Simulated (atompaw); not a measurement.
## LDA (PW92) PAW (atompaw) dataset for ruthenium (Ru), scalar-relativistic all-electron reference.

- Element: ruthenium (Ru)
- Generator: atompaw 4.2.0.5
- Type: PAW
- Functional: LDA (PW92)
- Relativity: scalar-relativistic
- Frozen core: [Ar] 3d10 4s2
- Valence charge: 14
- Reference configuration: 4p6 4d7 5s0.5 5p0 (charge +0.5)
- Partial waves: 5s (bound): rc 2.45 bohr; 5s channel at -0.1 Ry: rc 2.45 bohr; 4p (bound): rc 1.25 bohr; 5p (bound, empty): rc 1.80 bohr; 4d (bound): rc 2.45 bohr; 4d channel at 2.4 Ry: rc 1.75 bohr
- Local potential: ultrasoft scheme with l = 3 at 1 Ry, radius 2.20 bohr
- Core correction: smooth core density matched at 1.70 bohr
- Augmentation charge: besselshape compensation charge, radius 1.54 bohr; PAW radius 2.45 bohr; waves and projectors: custom rrkj gramschmidtortho

Task: Estimate the cutoffs (Ry, on a coarse ladder) from which the occupation-weighted sum of valence levels, in a spherical-Bessel basis at the reference potential, stays within 10 and 1 mRy of its value at 400 Ry.

Result: 50 Ry and 90 Ry.

Task: Does the potential have ghost states?

Result: Ghost state, extra bound levels that the all-electron valence spectrum of the same l lacks: s at -28.6 eV. A true bound ghost makes a file unfit for plane-wave use.

Task: Is the overlap operator S = 1 + Σ q|β⟩⟨β| positive definite (Bessel basis up to 400 Ry)?

Result: Yes: its lowest eigenvalue is 0.05 (p channel).

Task: Which valence shell sets the plane-wave cutoff?

Result: 4p: its level needs 50 Ry to come within 1 mRy, against 18 Ry for 4d.

Cost: the atompaw run behind this took 3 s of wall time on one thread (processor not recorded).
